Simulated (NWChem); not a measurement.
|  | SMILES | formula | geometry optimised at |
|---|---|---|---|
| A | CC(=O)OBCl | C2H4BClO2 | PBE0/def2-SVP |
| B | F[Se]I | SeIF | PBE-D3(BJ)/def2-SVP |
| C | [OH][Bi]([OH])[OH] | BiH3O3 | PBE0/def2-SVP |
| D | [SH][Zn][SH] | ZnH2S2 | PBE0/def2-SVP |

Problem. Rank by dipole moment, lowest first, as NWChem gives it at BP86/def2-SVP; def2 core potentials past Kr. Flexible species stand in one conformer each, which need not be the lowest.

Solution. C (0.57 D), D (1.17 D), B (1.51 D), A (2.55 D)
